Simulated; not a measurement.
Molecular dynamics of BCl2H6NSi

input.yaml

```yaml
crystal:
  periodic: [false, false, false]
  atoms:
    - { symbol: B, position_ang: [-0.230464, 0.238064, 0.418897] }
    - { symbol: "N", position_ang: [0.291904, -0.340849, 1.76054] }
    - { symbol: H, position_ang: [-0.295527, -1.023589, 2.242631] }
    - { symbol: H, position_ang: [1.294596, -0.521423, 1.835293] }
    - { symbol: Cl, position_ang: [1.06933, 0.387683, -0.849746] }
    - { symbol: Cl, position_ang: [-1.843673, -0.45684, -0.065012] }
    - { symbol: Si, position_ang: [-0.776348, 2.453894, 0.771175] }
    - { symbol: H, position_ang: [-1.231081, 2.727132, -0.626035] }
    - { symbol: H, position_ang: [-1.911329, 2.719695, 1.720253] }
    - { symbol: H, position_ang: [0.367484, 3.369094, 1.107603] }
    - { symbol: H, position_ang: [-0.128693, 0.983638, 1.661304] }
basis:
  gaussian: { orbitals: "6-31G*" }
hamiltonian:
  xc: pbe
  dispersion: d4
md:
  timestep: 0.5
  n_steps: 200
  ensemble: nve
  temperature: 300.0
  initial_velocities: maxwell_boltzmann
  seed: 5353
```

Run as:

```bash
$ dft run input.yaml --threads 2 --pin off --max-ram 3072MiB --backend cpu --events-out ev --progress --plain --runs-dir out
```

It starts at the highest image of a converged band. Of that band: Neighbouring images differ by up to 1.9 eV, so the band resolves the path poorly. A vibrational analysis at the climbing image gives one clearly imaginary mode, 1262i cm⁻¹: a first-order saddle point.

Output, in part (step lines, the closing report, with atoms numbered from 0):

```
md step     0: t =     0.00 fs  T =   300.0 K  F+E_penalty+E_count = -35169.26446550 eV  E_kin = 0.349002 eV  conserved = -35168.91546350 eV  (26 SCF iters)
[... lines left out ...]
Total energy: -35170.15554395 eV, -1292.4793770524 hartree
Atom 0 at    -0.351645     0.714400     0.290401 Å, force    -0.145084    -3.382432     0.457102 eV/Å
Atom 1 at     0.331407    -0.200569     1.725992 Å, force    -3.434248    -2.332096    -1.401948 eV/Å
Atom 2 at    -0.193172    -0.243888     2.596729 Å, force    -0.487145     0.762162     0.525584 eV/Å
Atom 3 at     0.301914    -1.256970     1.470012 Å, force     0.854820     2.017193    -0.146153 eV/Å
Atom 4 at     1.085056     0.269177    -0.817550 Å, force    -0.416701     0.768549    -0.075664 eV/Å
Atom 5 at    -1.851465    -0.638342    -0.136914 Å, force     1.049225     1.495400     0.466647 eV/Å
Atom 6 at    -0.783956     2.586460     0.855570 Å, force    -0.223067     0.688946    -0.217779 eV/Å
Atom 7 at    -1.290859     3.372881    -0.341029 Å, force    -0.017698    -0.144989     0.312645 eV/Å
Atom 8 at    -1.785677     2.729649     2.028554 Å, force     0.525244    -0.152940    -0.523952 eV/Å
Atom 9 at     0.543179     3.245523     1.208912 Å, force    -0.281552    -0.095636     0.162213 eV/Å
Atom 10 at     1.203652     0.207015     1.880922 Å, force     2.576206     0.375844     0.441304 eV/Å
Dipole moment:     0.502698    -0.192488     1.097682 e Å
```

The steps, from the saved trajectory:

| time (fs) | T (K) | potential energy less start (eV) | conserved less start (meV/atom) |
| --- | --- | --- | --- |
| 0 | 300 | 0.000 | 0.00 |
| 3 | 213 | 0.102 | 0.06 |
| 6 | 151 | 0.174 | 0.08 |
| 9 | 180 | 0.140 | 0.04 |
| 12 | 215 | 0.100 | 0.11 |
| 15 | 502 | -0.234 | 0.06 |
| 18 | 676 | -0.435 | 0.17 |
| 21 | 1096 | -0.930 | -0.34 |
| 24 | 942 | -0.746 | 0.07 |
| 27 | 1244 | -1.103 | -0.47 |
| 30 | 973 | -0.783 | 0.00 |
| 33 | 861 | -0.653 | 0.01 |
| 36 | 676 | -0.437 | -0.04 |
| 39 | 375 | -0.083 | 0.37 |
| 42 | 545 | -0.286 | -0.07 |
| 45 | 749 | -0.522 | 0.02 |
| 48 | 1102 | -0.936 | -0.28 |
| 51 | 1178 | -1.027 | -0.46 |
| 54 | 820 | -0.605 | 0.04 |
| 57 | 985 | -0.800 | -0.26 |
| 60 | 1039 | -0.862 | -0.27 |
| 63 | 794 | -0.575 | 0.04 |
| 66 | 747 | -0.520 | 0.02 |
| 69 | 826 | -0.611 | 0.08 |
| 72 | 1098 | -0.931 | -0.25 |
| 75 | 898 | -0.695 | 0.05 |
| 78 | 1151 | -0.992 | -0.20 |
| 81 | 1110 | -0.944 | -0.14 |
| 84 | 724 | -0.494 | -0.07 |
| 87 | 510 | -0.245 | 0.00 |
| 90 | 613 | -0.365 | 0.00 |
| 93 | 788 | -0.568 | -0.07 |
| 96 | 789 | -0.569 | -0.05 |
| 99 | 910 | -0.709 | 0.05 |

The run went to its last step. The conserved energy stayed within 0.59 meV per atom of its start (net change -0.12 meV per atom), so the integration is sound. The kinetic energy rose, since the run started high on the potential surface and went downhill. A run of 0.1 ps of so small a system gives no equilibrium averages. The orbitals stay closed-shell, which can raise the energy where a bond breaks towards radicals; this wasn't checked here.

Between its relaxed ends the band would form B1–Si7, N2–H11 and break Si7–H11. These pairs go: B1–Si7 2.31 → 2.00 Å, N2–H11 1.39 → 0.98 Å, Si7–H11 1.84 → 3.27 Å. In the last frame they stand as after the step (other bonds may differ from the relaxed reactants and products). It ends as one piece, BCl2H6NSi. Pairs count as bonded within 1.25 times the sum of covalent radii (0.12 Å more for H–H).

Last frame:

```xyz
11
Properties=species:S:1:pos:R:3
B -0.352 0.714 0.290
N 0.331 -0.201 1.726
H -0.193 -0.244 2.597
H 0.302 -1.257 1.470
Cl 1.085 0.269 -0.818
Cl -1.851 -0.638 -0.137
Si -0.784 2.587 0.856
H -1.291 3.373 -0.341
H -1.786 2.730 2.029
H 0.543 3.245 1.209
H 1.204 0.207 1.881
```

Time of the run: 3.7 min on 2 threads of Intel(R) Xeon(R) 6975P-C (Granite Rapids) (shared host), peak memory 0.16 GiB.
